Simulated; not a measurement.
Values are calculated unless marked as measured or tabulated.
Q: Fm80+, 20 electrons, occupied as [Ar] 4s2 (not the ground configuration). Level of theory: scalar-relativistic Kohn-Sham, PBE, spin-unpolarised, spherical densities, finite nucleus; Fermi nuclear charge, rms radius 5.89 fm (estimated from 0.836 A^(1/3) + 0.57 fm) (a radial shooting solver on a logarithmic mesh with Libxc functionals). Some entries of the table are withheld. Estimate them.

| orbital | occ. | eigenvalue (hartree) | <1/r> (bohr^-1) |
|---|---|---|---|
| 1s | 2 | -5507.136 | 143.7 |
| 2s | 2 | -1274.779 | 34.17 |
| 2p | 6 | -1076.660 | 27.10 |
| 3s | 2 | -494.5807 | 13.20 |
| 3p | 6 | -438.3812 | 11.23 |
| 3d | 0 | (1) | 10.32 |
| 4s | 2 | -256.0131 | 6.728 |
| 4p | 0 | (2) | 5.962 |
| 5s | 0 | -155.9308 | 4.063 |

A: 
(1) 3d eigenvalue (hartree): -403.0167
(2) 4p eigenvalue (hartree): -233.8662

Timing: the run behind this needed 0.1 s (wall time) on one thread (processor not recorded).
